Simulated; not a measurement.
Results of a calculation; reference values are marked as such.
Species: Au V. Configuration: [Xe] 4f14 5d7 (the NIST ground configuration).

Code: a radial shooting solver on a logarithmic mesh with Libxc functionals. Model: Dirac Kohn-Sham, exchange-only B88, spin-unpolarised, spherical densities, finite nucleus; open shells fill j = l - 1/2 first; Fermi nuclear charge, rms radius 5.4371 fm.

Energy parts (Ry):
part                   energy
total             -38073.2944
kinetic            43721.4828
electron-nucleus  -95603.7791
Hartree            14530.0870
exchange            -721.0851

Orbitals (lengths in bohr, moments of r in powers of bohr; r(max) is where P^2 peaks):
| orbital | occ. | eigenvalue (Ry) | <r> | <r^2> | <1/r> | r(max) | small-component weight |
|---|---|---|---|---|---|---|---|
| 1s1/2 | 2 | -5929.039 | 0.01687 | 0.0003934 | 95.68 | 0.01042 | 9.00e-02 |
| 2s1/2 | 2 | -1048.472 | 0.07047 | 0.005939 | 23.52 | 0.06039 | 2.06e-02 |
| 2p1/2 | 2 | -1005.941 | 0.05798 | 0.004201 | 23.49 | 0.04446 | 2.07e-02 |
| 2p3/2 | 4 | -870.9978 | 0.06653 | 0.005389 | 19.14 | 0.05183 | 1.84e-02 |
| 3s1/2 | 2 | -250.3004 | 0.1833 | 0.03857 | 8.634 | 0.1699 | 6.88e-03 |
| 3p1/2 | 2 | -231.0975 | 0.1736 | 0.03516 | 8.550 | 0.1586 | 6.83e-03 |
| 3p3/2 | 4 | -201.3202 | 0.1893 | 0.04158 | 7.416 | 0.1735 | 6.17e-03 |
| 3d3/2 | 4 | -169.3035 | 0.1648 | 0.03189 | 7.314 | 0.1352 | 6.05e-03 |
| 3d5/2 | 6 | -162.9023 | 0.1696 | 0.03364 | 7.056 | 0.1393 | 5.87e-03 |
| 4s1/2 | 2 | -57.24148 | 0.4070 | 0.1871 | 3.653 | 0.3832 | 2.33e-03 |
| 4p1/2 | 2 | -49.03754 | 0.4093 | 0.1909 | 3.545 | 0.3813 | 2.24e-03 |
| 4p3/2 | 4 | -41.89329 | 0.4434 | 0.2236 | 3.151 | 0.4122 | 1.98e-03 |
| 4d3/2 | 4 | -28.43861 | 0.4519 | 0.2362 | 2.948 | 0.4051 | 1.78e-03 |
| 4d5/2 | 6 | -27.10798 | 0.4631 | 0.2478 | 2.857 | 0.4146 | 1.72e-03 |
| 5s1/2 | 2 | -11.64704 | 0.9221 | 0.9531 | 1.487 | 0.8475 | 5.93e-04 |
| 4f5/2 | 6 | -9.84996 | 0.4945 | 0.2962 | 2.482 | 0.3731 | 1.34e-03 |
| 4f7/2 | 8 | -9.56932 | 0.5015 | 0.3046 | 2.447 | 0.3776 | 1.32e-03 |
| 5p1/2 | 2 | -8.95963 | 0.9918 | 1.109 | 1.365 | 0.8943 | 5.12e-04 |
| 5p3/2 | 4 | -7.70892 | 1.083 | 1.322 | 1.225 | 0.9722 | 4.37e-04 |
| 5d3/2 | 4 | -4.01748 | 1.369 | 2.152 | 0.9505 | 1.154 | 2.73e-04 |
| 5d5/2 | 3 | -3.87216 | 1.408 | 2.277 | 0.9206 | 1.186 | 2.58e-04 |
| 6s1/2 | 0 | -3.20648 | 2.174 | 5.263 | 0.5935 | 1.991 | 1.22e-04 |
| 6p1/2 | 0 | -2.54949 | 2.468 | 6.795 | 0.5193 | 2.246 | 9.60e-05 |
| 6p3/2 | 0 | -2.35509 | 2.653 | 7.843 | 0.4803 | 2.431 | 8.55e-05 |

The highest occupied level is 5d5/2 at -52.683 eV. The density falls to 0.001 e/bohr^3 at r = 3.12 bohr. Summed over all electrons, <r^2> = 33.83 bohr^2, which gives a Langevin (diamagnetic) susceptibility term of -26.8 x 10^-6 cm^3/mol. The electron density at the nucleus is 2.144e+06 e/bohr^3.

Timing: the calculation behind this took 0.19 s of wall time on one thread (processor not recorded).
